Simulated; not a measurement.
Ionisation ladder of astatine, from At I to At V. Each ion is in the ground configuration listed by NIST, and IE = E(next ion) - E(this ion). All-electron calculation, Dirac Kohn-Sham, BLYP, spin-unpolarised, spherical densities, finite nucleus; open shells fill j = l - 1/2 first; Fermi nuclear charge, rms radius 5.5391 fm. Program: a radial shooting solver on a logarithmic mesh with Libxc functionals.

| species | configuration | IE, Delta-SCF (eV) | -e(HOMO) (eV) | HOMO | <r> HOMO (bohr) | IE, NIST (eV) | kind | error (eV) |
|---|---|---|---|---|---|---|---|---|
| At I | [Hg] 6p5 | 9.313 | 5.623 | 6p3/2 | 2.79 | 9.318 | exp. | -0.004 |
| At II | [Hg] 6p4 | 17.297 | 13.167 | 6p3/2 | 2.59 | 17.88 | semi-emp. | -0.583 |
| At III | [Hg] 6p3 | 26.015 | 21.548 | 6p3/2 | 2.46 | 26.58 | semi-emp. | -0.565 |
| At IV | [Hg] 6p2 | 39.889 | 34.691 | 6p1/2 | 2.12 | 39.650 | semi-emp. | +0.239 |
| At V | [Hg] 6p1 | 50.622 | 45.173 | 6p1/2 | 2.05 | 50.390 | semi-emp. | +0.232 |

Reference values: NIST Atomic Spectra Database (exp. = measured, semi-emp. = semi-empirical, theory = theoretical value adopted there). The ionisation energy per charge of the ion left behind rises most, in proportion, at At IV ([Hg] 6p2), from 8.672 to 9.972 eV. Against the entries that are not theoretical the mean signed error is -0.9 % and the largest -3.3 %. Spin polarisation and multiplet splitting are left out, so open shells lie too high by an amount that depends on their filling.

Beside tabulated values, note that spin-unpolarised runs miss the spin-polarisation part of the exchange energy of open shells.

Time and hardware: 6 timed runs behind this took 0.16 to 3.8 s of wall time each (median 0.19 s), on one thread (processor not recorded).
